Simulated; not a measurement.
Reaction (formal exchange of groups at a Ge–C bond): `F[SiH2][CH2][GeH3]` + `FC1C=N1` → `[GeH3][CH]1C=N1` + `FC[SiH2]F`

Gas-phase electronic energies from the program, PBE0-D4/def2-TZVP geometries. CCSD(T)/CBS is the MP2 limit (def2-TZVPP, def2-QZVPP) plus CCSD(T) − MP2 in def2-TZVPP, frozen cores. Functionals use def2-TZVPP. For Ge outer-core shells are correlated without core-valence functions, which leaves a few kJ/mol of doubt a bond. Scalar relativity is left out up to krypton. One conformer a species, not always the lowest.

`F[SiH2][CH2][GeH3]`:

Z-matrix (Å, degrees):
```
Si
C 1 1.849
F 1 1.604 2 110.2
H 1 1.484 2 111.0 3 118.7
H 1 1.484 2 110.9 3 -118.7
Ge 2 1.964 1 113.7 3 179.8
H 2 1.094 1 109.8 3 59.0
H 2 1.094 1 109.9 3 -59.3
H 6 1.538 2 110.0 1 60.4
H 6 1.537 2 109.5 1 -179.6
H 6 1.538 2 110.0 1 -59.7
```

`FC1C=N1`:

Z-matrix (Å, degrees):
```
C
C 1 1.419
N 1 1.468 2 51.7
F 1 1.361 2 119.3 3 101.6
H 1 1.084 2 126.3 3 -102.2
H 2 1.082 1 154.7 3 -175.0
```

`[GeH3][CH]1C=N1`:

Cartesian coordinates in Å:
```
Ge -0.884 0.491 -0.848
C 0.515 0.263 0.493
C 0.905 -1.025 1.027
N 1.719 -0.657 0.163
H -0.423 1.468 -1.942
H -1.193 -0.879 -1.473
H -2.155 1.055 -0.187
H 0.778 1.147 1.073
H 0.739 -1.862 1.694
```

`FC[SiH2]F`:

Z-matrix (Å, degrees):
```
C
Si 1 1.881
F 1 1.389 2 111.3
H 1 1.097 2 109.9 3 -120.2
H 1 1.096 2 111.2 3 121.0
F 2 1.598 1 109.8 3 -69.4
H 2 1.485 1 108.3 3 172.6
H 2 1.481 1 110.8 3 50.0
```

```tsv
level	ΔE (eV)
revPBE-D4	0.78
HF/CBS(def2)	0.86
```

(1) What does CCSD(T)/CBS give? (Best estimate.)

(2) What do rigid-rotor, harmonic-oscillator terms from PBE0-D4/def2-TZVP frequencies (298.15 K, 1 bar) make of the CCSD(T)/CBS value? (Estimate.)

Largest T1 diagnostic among the species: 0.012.

Results:

(1) The program gave: +0.83 eV. The listed levels differ from it by -0.05, 0.03 eV.

(2) The calculation gave: ΔZPE = -0.01 eV, ΔH = +0.82 eV, ΔS = 2 J/(mol·K), ΔG = +0.82 eV. Modes under 50 cm⁻¹ make the entropy rough.

Leaving LDA and LC-ωPBE aside and taking each functional with its dispersion term where it has one, the values, not all of them listed here, spread over 0.20 eV, from BLYP-D4 to r2SCAN0-D4. LDA lies +0.11 eV from PBE without D4. From PBE to PBE0 (25 % exact exchange), in def2-TZVPP and without D4, ΔE moves by +0.06 eV.

CCSD(T)/CBS has its own doubt, a few kJ/mol and more with outer-core shells, so smaller differences from it don't rank the levels.

Wall-clock times of runs on species here (6 to 11 atoms): revPBE-D4/def2-TZVPP single point (4 runs), 1.1 to 2.8 s each; PBE-D4/def2-TZVPP single point (4 runs), 1.4 to 3.5 s each; PBE0-D4/def2-TZVPP single point (4 runs), 1.4 to 3.9 s each; r2SCAN0-D4/def2-TZVPP single point (4 runs), 2.7 to 7 s each; PBE0-D4/def2-TZVP relaxation (4 runs), 13 to 54 s each; PBE0-D4/def2-TZVP vibrational analysis (4 runs), 44 s to 3 min each. They ran on 2 to 4 threads of Arm Neoverse V1 (where recorded). Some hosts were shared, so the times are rough. The program was a development build.
